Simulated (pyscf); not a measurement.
PySCF, gas phase, ωB97X-D3(BJ)/def2-SVP geometries.

Question: What is the homolytic dissociation enthalpy (298 K, ωB97M-D3(BJ)/def2-TZVP) of the Bi–O bond of O=C(OH)–O–Bi(OH)–OH, to •O–C(=O)–OH + HO–Bi•–OH?

Answer: Bi–O to •O–C(=O)–OH + HO–Bi•–OH: 82.5 kcal/mol. The 7 functionals that were run give +72.8 (PBE) to +86.6 kcal/mol (ωB97X-D3(BJ)/def2-TZVP). The radicals are drawn with the spin at the cut bond; how far it spreads was not checked. Other isomers of •O–C(=O)–OH, HO–Bi•–OH were not searched in full and may lie lower. Elements past Kr carry the def2 core potentials, without spin-orbit coupling.
